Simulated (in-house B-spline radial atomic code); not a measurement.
Stripping uranium of all its electrons. The total binding energy is the sum of the 92 successive ionisation energies. Configuration: [Rn] (5f5/2)3 (6d3/2)1 7s2. Level of theory: Dirac-Hartree-Fock, average of the jj configuration, Fermi nucleus of rms radius 5.8571 fm; calculated with an all-electron radial atomic-structure program (B-spline basis).

Dirac-Coulomb total energy: -28052.2794 hartree. First-order corrections (hartree): Breit 36.59, self-energy 33.88, vacuum polarisation -7.99, recoil 0.0368.

**Question.** What total binding energy follows, and how does it compare with the sum of NIST's ionisation energies?

**Answer.** 761640 eV from the corrected total, against 761523 ± 800 eV from NIST's table (measured, semi-empirical and theoretical entries, uncertainties added in quadrature). The difference, -118 eV, is within about twice the table's uncertainty, so it can't show the correlation energy.

**Question.** What share of the binding belongs to the last two electrons?

**Answer.** 34 % by NIST's values (261386.1 eV).

Run time: the run behind this took 1.8 s of wall time on one thread (processor not recorded).
